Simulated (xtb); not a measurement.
xtb input (GFN1-xTB):

```bash
xtb mol.xyz --gfn 1 --sp --chrg 1 --uhf 0
```
mol.xyz:
```
4

Se    -0.21872388    -0.12695634     0.22222286
H     -0.59605512    -1.20668829    -0.73806274
F      0.79757714     0.72198944    -0.84885284
H      0.85447295    -0.97470113     0.82216094
```

End of the output:

```
         :::::::::::::::::::::::::::::::::::::::::::::::::::::
         ::                     SUMMARY                     ::
         :::::::::::::::::::::::::::::::::::::::::::::::::::::
         :: total energy              -9.000259436037 Eh    ::
         :: gradient norm              0.027597037417 Eh/a0 ::
         :: HOMO-LUMO gap              4.787594309205 eV    ::
         ::.................................................::
         :: SCC energy                -9.011047167715 Eh    ::
         :: -> electrostatic           0.186466090558 Eh    ::
         :: repulsion energy           0.011356074351 Eh    ::
         :: dispersion energy         -0.000568342673 Eh    ::
         :: halogen bond corr.         0.000000000000 Eh    ::
         :: add. restraining           0.000000000000 Eh    ::
         :: total charge               1.000000000000 e     ::
         :::::::::::::::::::::::::::::::::::::::::::::::::::::

           -------------------------------------------------
          |                Property Printout                |
           -------------------------------------------------

    * Orbital Energies and Occupations

         #    Occupation            Energy/Eh            Energy/eV
      -------------------------------------------------------------
         1        2.0000           -1.3397796             -36.4573
         2        2.0000           -1.1448541             -31.1531
         3        2.0000           -0.8931625             -24.3042
         4        2.0000           -0.8928780             -24.2964
         5        2.0000           -0.8761900             -23.8423
         6        2.0000           -0.8264365             -22.4885
         7        2.0000           -0.8176512             -22.2494 (HOMO)
         8                         -0.6417103             -17.4618 (LUMO)
         9                         -0.5635576             -15.3352
        10                         -0.4659505             -12.6792
        11                         -0.4543797             -12.3643
        12                         -0.4199659             -11.4279
        13                         -0.4144011             -11.2764
        14                         -0.3847870             -10.4706
        15                         -0.3205978              -8.7239
        16                          0.1589864               4.3262
        17                          0.3033814               8.2554
      -------------------------------------------------------------
                  HL-Gap            0.1759409 Eh            4.7876 eV
Note: The following floating-point exceptions are signalling: IEEE_DENORMAL
normal termination of xtb
             Fermi-level           -0.7296808 Eh          -19.8556 eV

  Mulliken/CM5 charges         n(s)   n(p)   n(d)
     1Se    0.50339  0.43872   1.963  3.381  0.153
     2H     0.28088  0.32896   0.719  0.000  0.000
     3F    -0.06515 -0.09664   1.824  5.241  0.000
     4H     0.28088  0.32896   0.719  0.000  0.000

Wiberg/Mayer (AO) data.
largest (>0.10) Wiberg bond orders for each atom

 ---------------------------------------------------------------------------
     #   Z sym  total        # sym  WBO       # sym  WBO       # sym  WBO
 ---------------------------------------------------------------------------
     1  34 Se   3.039 --     3 F    1.252     4 H    0.893     2 H    0.893
     2   1 H    0.924 --     1 Se   0.893
     3   9 F    1.311 --     1 Se   1.252
     4   1 H    0.924 --     1 Se   0.893
 ---------------------------------------------------------------------------

Topologies differ in total number of bonds
Writing topology from bond orders to xtbtopo.mol

 dipole moment from electron density (au)
     X       Y       Z
  -0.3661  -1.3674   0.5437  total (Debye):    3.854

           -------------------------------------------------
          | TOTAL ENERGY               -9.000259436037 Eh   |
          | GRADIENT NORM               0.027597037417 Eh/α |
          | HOMO-LUMO GAP               4.787594309205 eV   |
           -------------------------------------------------

------------------------------------------------------------------------
------------------------------------------------------------------------
 total:
 SCF:
```

It need not be the lowest isomer of its formula.
